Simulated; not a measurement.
Trial structure: Sn(Me)2Cl2 (intended: SMILES [CH3][Sn]([CH3])([Cl])[Cl]), torsions set: C1-Sn2-C3-H9 = 60 deg, H6-C1-Sn2-C3 = 0 deg.

```xyz
11

C      1.8161    -0.7590    -0.2137
Sn     0.0019     0.4961    -0.3912
C     -1.8187     0.0258     0.7797
Cl    -0.6148     0.5534    -2.6387
Cl     0.6234     2.6852     0.1171
H      1.6206    -1.5538     0.4925
H      2.6318    -0.1422     0.1392
H      2.0536    -1.1636    -1.1881
H     -1.5690     0.0660     1.8332
H     -2.1640    -0.9677     0.5182
H     -2.5812     0.7600     0.5521
```
Charge 0, spin multiplicity 1.

Question: Describe the outcome of relaxing it with PBE0/def2-TZVP with def2 ECPs, restricted.

Answer: After 6 energy evaluations the energy has fallen by 2.46 kcal/mol and the intended bonds are there. The end point (Cs): first-order saddle, 71i cm⁻¹. The set torsions now read 61, 0°. The lowest imaginary mode moves mainly H8, H7, H6. The symmetry of the start probably held the run here.
Followed downhill from there, the structure relaxes by a further 0.30 kcal/mol and now the bonds are those of the previous point (now against before: another conformation, C–Sn–C–H torsions 60/61/180° against 0/60/61/120/121/180°). The end point (C2v): minimum. The set torsions now read 60, 60°.

Final geometry:
Distances (Å): C1–Sn2 2.123, C1–H6 1.090, C1–H7 1.090, C1–H8 1.089, Sn2–C3 2.123, Sn2–Cl4 2.336, Sn2–Cl5 2.336, C3–H9 1.090, C3–H10 1.090, C3–H11 1.089; angles (°): Sn2–C1–H6 109.6, Sn2–C1–H7 109.6, Sn2–C1–H8 108.3, H6–C1–H7 110.0, H6–C1–H8 109.7, H7–C1–H8 109.7, C1–Sn2–C3 121.5, C1–Sn2–Cl4 107.1, C1–Sn2–Cl5 107.1, C3–Sn2–Cl4 107.1, C3–Sn2–Cl5 107.1, Cl4–Sn2–Cl5 105.8, Sn2–C3–H9 109.6, Sn2–C3–H10 109.6, Sn2–C3–H11 108.3, H9–C3–H10 110.0, H9–C3–H11 109.7, H10–C3–H11 109.7.

Bonds are judged by distance (1.2 times the sum of covalent radii, 1.32 for bridging hydrogen, 1.5 where pieces are held stiffly; atoms across a flat four-ring of two O, N, S or halogen bridges, and doubly bridged s-block atoms, are not joined).
